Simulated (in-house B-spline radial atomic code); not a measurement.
RPA and G0W0 for No²⁺, [Rn] 5f14, as one setting changes: the highest l of the empty states. Start: Hartree-Fock. A dash marks a level of low quasi-particle weight. Computed with an all-electron radial atomic-structure program (B-spline basis): all electrons, scalar-relativistic (spin-free one-electron X2C), finite nucleus, each spin shell either full or empty, empty states to the listed l with an (l + 1/2)⁻⁴ tail; G0W0 by contour deformation at full frequency.

Without the two-electron picture change, the correlation of inner shells comes somewhat too large for so heavy an element.

| highest l of the empty states | RPA summed (Eh) | RPA extrapolated (Eh) | G0W0 level (eV) |
| --- | --- | --- | --- |
| 5 | -7.7168 | -9.2927 | 5f -27.650 |
| 6 | -8.3139 | -9.3394 | 5f -27.921 |
| 7 | -8.638 | -9.3003 | 5f -27.879 |
| 8 | ? | ? | ? |
| 9 | -8.9398 | -9.2441 | 5f -27.895 |
| 10 | ? | ? | ? |
| 11 | -9.0548 | -9.2057 | 5f -27.880 |

Task: What belongs in the row for 8?

Result: RPA summed (Eh): -8.8271; RPA extrapolated (Eh): -9.2759; G0W0 level (eV): 5f -27.913.

Task: What belongs in the row for 10?

Result: RPA summed (Eh): -9.0099; RPA extrapolated (Eh): -9.2225; G0W0 level (eV): 5f -27.893.

Run times: 7 timed runs behind this took 7.1 to 13 s of wall time each (median 10 s), on one thread (processor not recorded).
